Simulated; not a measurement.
A set of 12 reactions (substitution), with CCSD(T)/CBS values in kJ/mol:

```csv
reaction,ΔE
`C[CH2][Al]([F])[F]` + `[NH2][Al]([NH2])[OH]` → `C[O][Al]([NH2])[NH2]` + `[CH3][Al]([F])[F]`,44.9
`N#CC1=CCCC1` + `O=CO` → `N#COC=O` + `C1=CCCC1`,135.5
`CC(C)(C)[O][Ga]([F])[Cl]` + HI → `CC(C)(C)I` + `[OH][Ga]([F])[Cl]`,-33.5
`C[O][Ti]([F])([SH])[Cl]` + `C=NC(=N)O` → `C=N/C(O)=N\C` + `[OH][Ti]([F])([SH])[Cl]`,-2.7
`CC[CH](F)[AlH2]` + `N[SiH2]CCl` → `CN[SiH2]CCl` + `C[CH](F)[AlH2]`,42.3
`BN([SiH3])C=C` + `C[SiH2][TeH]` → `C=C[Te][SiH2]C` + `BN[SiH3]`,-12.6
`CC(O)(O)O` + H₂Te → `CC(O)(O)[TeH]` + H₂O,8.4
`CCCF` + `OC(F)F` → `COC(F)F` + `CCF`,53.1
`O=C[SiH2]Br` + `[SiH3]S` → `O=CS[SiH3]` + `[SiH3]Br`,-28.3
`C[C](C)(C)[Ga]([F])[Cl]` + `[NH2][Zr]([F])([F])[F]` → `CC(C)(C)[NH][Zr]([F])([F])[F]` + `[F][GaH][Cl]`,32.7
`N=C(CN)CF` + `N#CO` → `N#COCN` + `N=CCF`,23.7
`C[C](C)(C)[Ga]([F])[Cl]` + `BNCC` → `BN(CC)C(C)(C)C` + `[F][GaH][Cl]`,53.4
```

Isolated molecules relaxed with PBE0-D4/def2-TZVP; ΔE leaves out vibrations. CCSD(T)/CBS adds triple-zeta CCSD(T) − MP2 to the extrapolated MP2 energy (def2 sets, frozen cores). This one scheme is used for every species. DFT in def2-TZVPP. B3LYP here is the variant with VWN-RPA as its local correlation; programs differ in this. Elements past krypton have def2 core potentials. For Br, Ga, I, Te, Ti, Zr outer-core shells are correlated without core-valence functions, which leaves a few kJ/mol of doubt a bond. Scalar relativity is left out up to krypton. Each species was taken in one conformer, which may not be the lowest.

(1) Give the mean, mean absolute and largest difference (level minus CCSD(T)/CBS, kJ/mol) for: PBE-D4, B3LYP-D4, ωB97X-V, r2SCAN, PBE0, B3LYP, HF/def2-TZVPP, MP2/def2-TZVPP, SCS-MP2/def2-TZVPP, HF/def2-QZVPP, MP2/def2-QZVPP, SCS-MP2/def2-QZVPP, HF/CBS(def2), MP2/CBS(def2). (Estimate.)

The largest T1 diagnostic in the set is 0.025, for `[OH][Ti]([F])([SH])[Cl]` (customary mark 0.02).

CCSD(T)/CBS is a level of theory with its own doubt, and the functionals carry their triple-zeta basis error, so these figures describe this set and don't rank the functionals.

## Answers

(1) The calculation gave: 
```json
{"level": "PBE-D4", "mean": "-1.8", "mean absolute": "5.6", "largest": "-12.1"}
{"level": "B3LYP-D4", "mean": "-1.1", "mean absolute": "5.9", "largest": "11.7"}
{"level": "ωB97X-V", "mean": "0.2", "mean absolute": "7.5", "largest": "22.0"}
{"level": "r2SCAN", "mean": "-0.9", "mean absolute": "5.9", "largest": "-12.7"}
{"level": "PBE0", "mean": "1.1", "mean absolute": "5.3", "largest": "14.1"}
{"level": "B3LYP", "mean": "0.3", "mean absolute": "8.3", "largest": "-16.9"}
{"level": "HF/def2-TZVPP", "mean": "3.2", "mean absolute": "12.6", "largest": "45.4"}
{"level": "MP2/def2-TZVPP", "mean": "-1.0", "mean absolute": "3.2", "largest": "-7.4"}
{"level": "SCS-MP2/def2-TZVPP", "mean": "-1.1", "mean absolute": "2.8", "largest": "7.0"}
{"level": "HF/def2-QZVPP", "mean": "2.5", "mean absolute": "12.5", "largest": "43.9"}
{"level": "MP2/def2-QZVPP", "mean": "-1.3", "mean absolute": "4.2", "largest": "-12.5"}
{"level": "SCS-MP2/def2-QZVPP", "mean": "-1.4", "mean absolute": "1.8", "largest": "-6.5"}
{"level": "HF/CBS(def2)", "mean": "2.4", "mean absolute": "12.5", "largest": "43.6"}
{"level": "MP2/CBS(def2)", "mean": "-1.2", "mean absolute": "5.9", "largest": "-15.8"}
```

Wall times of runs on species here (2 to 24 atoms): PBE-D4/def2-TZVPP single point (46 runs), 0.25 to 13 s each on 2 to 5 threads, plus one NVIDIA H100 GPU for 9 of the runs; B3LYP-D4/def2-TZVPP single point (46 runs), 0.25 to 13 s each on 2 to 5 threads, plus one NVIDIA H100 GPU for 9 of the runs; wB97X-V/def2-TZVPP single point (46 runs), 0.5 to 19 s each on 2 to 5 threads, plus one NVIDIA H100 GPU for 9 of the runs; CCSD(T)/def2-QZVPP single point (7 runs), 1.4 s to 8 min each on 2 to 4 threads, plus one NVIDIA H100 GPU for 2 of the runs; PBE0-D4/def2-TZVP relaxation (46 runs), 0.8 to 83 s each on 2 to 5 threads, plus one NVIDIA H100 GPU for 11 of the runs; PBE0-D4/def2-TZVP vibrational analysis (37 runs), 0.8 s to 4.3 min each on 2 to 4 threads, plus one NVIDIA H100 GPU for 6 of the runs. They ran on various AMD EPYC, Arm Neoverse and Intel Xeon processors (where recorded). Some hosts and some GPUs were shared, and the program was a development build.
